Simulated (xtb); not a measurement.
Species: CH₃BSi, SMILES `B=C=[SiH2]` (charge 0, multiplicity 1).

Question: Give a relaxed geometry from GFN2-xTB in xtb.

Answer: This is not unique; one that fits is the end point of this relaxation (other conformers can exist; outside a Z-matrix the atoms follow the SMILES, hydrogens last).
Bond lengths (Å): B1–C2 1.356, B1–H4 1.148, C2–Si3 1.747, Si3–H5 1.470, Si3–H6 1.470. Angles (°): C2–B1–H4 180.0, B1–C2–Si3 180.0, C2–Si3–H5 126.7, C2–Si3–H6 126.8, H5–Si3–H6 106.5.
